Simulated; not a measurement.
The numbers below are computed, except where a source is named.
N3+, configuration [He] 2s2 (the NIST ground configuration). Level of theory: Dirac Kohn-Sham, PBE, spin-unpolarised, spherical densities, point nucleus (a radial shooting solver on a logarithmic mesh with Libxc functionals).

Unscreened Slater integrals over Kohn-Sham orbitals (cm^-1). Large and small components are both included.

F0(2s1/2,2s1/2): 179580
F0(2s1/2,1s1/2): 251620
G0(2s1/2,1s1/2): 21407
F0(1s1/2,1s1/2): 903590

Timing: the run behind this took 0.03 s on one thread of Arm Neoverse V2. The host was shared with other jobs, which can slow a run.
